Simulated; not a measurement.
The numbers below are computed, except where a source is named.
Exchange energies: the exact (Fock) value of the Kohn-Sham orbitals and density-functional approximations, as 100 (|E| - |E exact|)/|E exact|, negative where the magnitude is too small. Species: Se+ [Ar] 3d10 4s2 4p3; Yb2+ [Xe] 4f14. Code: a radial shooting solver on a logarithmic mesh with Libxc functionals. Model: non-relativistic Kohn-Sham, exchange-only LDA, spin-polarised, spherical densities, point nucleus. Every spin shell is full or empty, so the densities are truly spherical. Functionals are evaluated on that one density, not self-consistently.

functional            Se+      Yb2+
exact (hartree)  -85.0904  -275.417
LDA                 -5.58     -3.80
revPBE              -0.12     +0.02
RPBE                -0.05     +0.05
PW91                +0.11     +0.32
WC                  -0.90     -0.40
B86b                +0.17     +0.28
SCAN                +0.31     +0.29
MS2                 -0.34     -0.41
MVS                 +0.09     +0.25

Time and hardware: of two timed runs behind this, the shorter took 0.29 s of wall time and the longer 0.45 s, on one thread (processor not recorded).
